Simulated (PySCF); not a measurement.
C3H8AsB.
Bonds: B1–As2, As2–C3, C3–C4, C4–C5 (double). Hydrogens: H6, H7 on B1; H8 on As2; H9, H10 on C3; H11 on C4; H12, H13 on C5.

The closed-shell SCF was solved with PySCF and density fitting under several settings on one GFN2-xTB geometry (grid level 2 and gas phase unless stated).

| settings | basis functions | SCF cycles | E (Eh) | HOMO (eV) | LUMO (eV) | dipole (D) |
| --- | --- | --- | --- | --- | --- | --- |
| PBE0/pcSseg-1 | 149 | 11 | -2379.0852 | -7.16 | -1.93 | 0.78 |
| PBE0/def2-SVPD | 182 | 11 | -2378.9674 | -7.13 | -1.93 | 0.76 |
| OPBE/cc-pVDZ, grid level 1 | 123 | 11 | -2380.3546 | -6.01 | -2.59 | 0.82 |
| PBE0/def2-TZVP | 220 | 11 | -2379.3902 | -7.10 | -1.91 | 0.76 |

Q: Estimate the rows for these settings: (1) OPBE/aug-cc-pVDZ; (2) PBE0/pcseg-1, IEF-PCM acetonitrile; (3) HSE06/cc-pVDZ, IEF-PCM dimethylsulfoxide, level shift 0.2 Eh.

A: 
```json
{"settings": "OPBE/aug-cc-pVDZ", "basis functions": "200", "SCF cycles": "13", "E (Eh)": "-2380.3643", "HOMO (eV)": "-6.09", "LUMO (eV)": "-2.69", "dipole (D)": "0.85"}
{"settings": "PBE0/pcseg-1, IEF-PCM acetonitrile", "basis functions": "123", "SCF cycles": "11", "E (Eh)": "-2379.0574", "HOMO (eV)": "-7.09", "LUMO (eV)": "-1.80", "dipole (D)": "1.03"}
{"settings": "HSE06/cc-pVDZ, IEF-PCM dimethylsulfoxide, level shift 0.2 Eh", "basis functions": "123", "SCF cycles": "12", "E (Eh)": "-2379.3206", "HOMO (eV)": "-6.55", "LUMO (eV)": "-2.08", "dipole (D)": "0.97"}
```

Q: Over all rows, what range does the HOMO–LUMO gap span?

A: From 3.40 eV (OPBE/aug-cc-pVDZ) to 5.29 eV (PBE0/pcseg-1, IEF-PCM acetonitrile). The functional of the narrowest has no exact exchange, that of the widest 25 % exact exchange.

Q: And the dipole moment?

A: From 0.76 D to 1.03 D; the largest is 1.36 times the smallest, and the median is 0.82 D.

Q: Compare two rows with the functional OPBE: OPBE/cc-pVDZ, grid level 1 and OPBE/aug-cc-pVDZ. Which energy is lower, and by how much?

A: OPBE/aug-cc-pVDZ (200 functions) lies 0.0097 Eh or 6.1 kcal/mol below OPBE/cc-pVDZ, grid level 1 (123 functions).

Cycle counts include a coarse-grid stage where the run had one. Geometry: GFN2-xTB, one conformer.

The values belong to the conformer `[BH2:1][AsH:2][CH2:3][CH:4]=[CH2:5]`: B1–As2–C3–C4 157°, As2–C3–C4–C5 -109°.

Wall time of the runs with 13 atoms in the input: OPBE/cc-pVDZ NMR shielding, 14 s; PBE0/pcseg-1 NMR shielding, 15 s; PBE0/pcSseg-1 NMR shielding, 16 s; HSE06/cc-pVDZ NMR shielding, 23 s; TDDFT PBE0/def2-SVPD, 25 s; PBE0/def2-TZVP NMR shielding, 37 s; OPBE/aug-cc-pVDZ NMR shielding, 44 s. They ran on one thread of Arm Neoverse V1. The times give a sense of scale, and aren't a controlled comparison. The hosts were shared, so the times are rough.
